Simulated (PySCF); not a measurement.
Two species compared at the same levels of theory.

First species: Cu(NH3)Br (singlet state).
Bonds: Cu1–N2, Cu1–Br6. Hydrogens: H3, H4, H5 on N2.

Second species: C9H13S (charge +1).
SMILES: `CC(C)(C)c1ccc[s+]c1`

Levels: PBE0/def2-SVPD for HOMO energy, LUMO energy, HOMO–LUMO gap, static isotropic polarisability and electronic spatial extent ⟨r²⟩ about the centre of nuclear charge; TDDFT PBE0/def2-SVPD for lowest singlet excitation; TDA PBE0/def2-SVPD for lowest triplet excitation (Tamm–Dancoff); PBE0-D3(BJ)/def2-SVP for rotational constant A and rotational constant C. Geometries: PBE0-D3(BJ)/def2-SVP. Each structure is a single optimised conformer of the isolated species, non-relativistic unless stated; the electronic structure was computed with PySCF and density fitting.

Dipoles, sizes and rotational constants follow the conformer. The torsions of the flexible species, by atom-mapped SMILES:
- `[CH3:1][C:2]([CH3:3])([CH3:4])[c:5]1[cH:6][cH:7][cH:8][s+:9][cH:10]1`: C1–C2–C5–C6 60°

Values for the first species:

- HOMO energy: -6.41 eV
- LUMO energy: -1.08 eV
- HOMO–LUMO gap: 5.33 eV
- Lowest singlet excitation: 4.25 eV
- Lowest triplet excitation (Tamm–Dancoff): 4.02 eV
- Static isotropic polarisability: 57.7 au
- Electronic spatial extent ⟨r²⟩ about the centre of nuclear charge: 697 bohr²
- Rotational constant A: 186.748 GHz
- Rotational constant C: 1.508 GHz

Estimate the same properties for the second species, and the change in each.

```tsv
property	first	second	second less first
HOMO energy	-6.41 eV	-12.73 eV	-6.32 eV
LUMO energy	-1.08 eV	-7.49 eV	-6.41 eV
HOMO–LUMO gap	5.33 eV	5.24 eV	-0.09 eV
lowest singlet excitation	4.25 eV	4.49 eV	+0.24 eV
lowest triplet excitation (Tamm–Dancoff)	4.02 eV	3.20 eV	-0.82 eV
static isotropic polarisability	57.7 au	116.6 au	+58.9 au
electronic spatial extent ⟨r²⟩ about the centre of nuclear charge	697 bohr²	1812 bohr²	+1115 bohr²
rotational constant A	186.748 GHz	2.177 GHz	-184.571 GHz
rotational constant C	1.508 GHz	0.660 GHz	-0.848 GHz
```

On the first: S1 lies 1.08 eV below the HOMO–LUMO gap. The vertical singlet–triplet gap S1 − T1 is 0.23 eV (TDDFT singlet less Tamm–Dancoff triplet). The calculation is non-relativistic and has no spin–orbit coupling, an omission that weighs most on bromine.

On the second: The principal polarisabilities are 83.5, 118.3 and 148.0 au; their mean is the isotropic value. No computed singlet falls in the visible range (750 to 380 nm, 1.65 to 3.26 eV); S1 lies 1.23 eV above its blue end.

Wall-clock times with 6 to 23 atoms in the input: PBE0-D3(BJ)/def2-SVP geometry optimisation (2 runs), 11 s to 5.7 min each; TDDFT PBE0/def2-SVPD (2 runs), 9.1 s to 12 min each. They ran on one thread of Arm Neoverse V1 (where recorded). Each time covers all that its run computed. Some hosts were shared with other jobs.
